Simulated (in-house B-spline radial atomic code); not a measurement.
Successive ionisation energies of radium; each step leads to the configuration of the next row (after the last: [Kr] 4d10 4f14 5s2 5p1/2(2)). Dirac energy differences include first-order Breit, QED and recoil terms. NIST's values go from ground level to ground level; the uncertainty of those that are theory runs from under 0.1 % in few-electron ions to several per cent in heavy many-electron ones. Computed with an all-electron radial atomic-structure program (B-spline basis): Dirac-Hartree-Fock, jj configuration that fills j = l - 1/2 first, finite nuclei.

A number in brackets counts the electrons of a j subshell.

```csv
ion,configuration,ionisation energy (eV),tabulated value (eV),tabulated kind,computed minus tabulated (eV),highest orbital,largest mean radius (bohr)
Ra16+,[Xe] 4f14 5d3/2(4),356.2,356,tabulated theory,0.2,5d3/2,0.87487
Ra17+,[Xe] 4f14 5d3/2(3),381.9,382,tabulated theory,-0.1,5d3/2,0.8641
Ra18+,[Xe] 4f14 5d3/2(2),408.1,409,tabulated theory,-0.9,5d3/2,0.8542
Ra19+,[Xe] 4f14 5d3/2(1),?,?,tabulated theory,?,?,?
Ra20+,[Xe] 4f14,550.5,570,tabulated theory,-19.5,5p3/2,0.77913
Ra21+,[Kr] 4d10 4f14 5s2 5p1/2(2) 5p3/2(3),?,?,tabulated theory,?,?,?
Ra22+,[Kr] 4d10 4f14 5s2 5p1/2(2) 5p3/2(2),609.3,630,tabulated theory,-20.7,5p3/2,0.76607
Ra23+,[Kr] 4d10 4f14 5s2 5p1/2(2) 5p3/2(1),639.2,660,tabulated theory,-20.8,5p3/2,0.75999
```

Fill in the row of Ra19+.

ionisation energy (eV): 434.8; tabulated value (eV): 435; computed minus tabulated (eV): -0.2; highest orbital: 5d3/2; largest mean radius (bohr): 0.84464.

Fill in the row of Ra21+.

ionisation energy (eV): 579.7; tabulated value (eV): 600; computed minus tabulated (eV): -20.3; highest orbital: 5p3/2; largest mean radius (bohr): 0.7723.

Time and hardware: 9 timed runs behind this took 0.7 to 1.2 s of wall time each (median 0.83 s), on one thread (processor not recorded).
